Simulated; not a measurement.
Species: U LII. Configuration: [Kr] 4d5 (the NIST ground configuration).

Calculated with a radial shooting solver on a logarithmic mesh with Libxc functionals: scalar-relativistic Kohn-Sham, r2SCAN, spin-polarised, spherical densities, finite nucleus; open shells are filled with parallel spins first (spin-orbit coupling, left out, can overturn this in heavy ions); meta-GGA in the generalised Kohn-Sham scheme; Fermi nuclear charge, rms radius 5.8571 fm.

Energy parts (hartree):
| part | energy |
|---|---|
| total | -26088.1502 |
| kinetic | 30956.5948 |
| electron-nucleus | -61917.6437 |
| Hartree | 5238.5758 |
| exchange-correlation | -365.6771 |

Orbitals (lengths in bohr, moments of r in powers of bohr; <r^-3> diverges for s and p1/2; r(90%) holds 90 % of the orbital's charge):
orbital  occ.  eigenvalue (hartree)  <r^-3>  r(90%)
1s up       1             -4360.808       -  0.0253
1s down     1             -4360.807       -  0.0253
2s up       1             -894.8631       -  0.0895
2s down     1             -894.4517       -  0.0895
2p up       3             -760.0537   47540  0.0873
2p down     3             -759.7088   47570  0.0873
3s up       1             -295.4383       -   0.215
3s down     1             -295.3378       -   0.214
3p up       3             -257.6320   11880   0.224
3p down     3             -257.4983   11880   0.224
3d up       5             -225.5634    1319   0.210
3d down     5             -225.2675    1317   0.210
4s up       1             -134.8546       -   0.420
4s down     1             -133.9421       -   0.420
4p up       3             -121.0834    3901   0.444
4p down     3             -120.1903    3882   0.444
4d up       5             -108.2469   426.2   0.450
4d down     0             -107.3388   426.2   0.451

The highest occupied level is 4d up at -2945.5 eV. Summed over all electrons, <r^2> = 1.853 bohr^2, which gives a Langevin (diamagnetic) susceptibility term of -1.47 x 10^-6 cm^3/mol.

Cost: the run behind this took 0.15 s of wall time on one thread (processor not recorded).
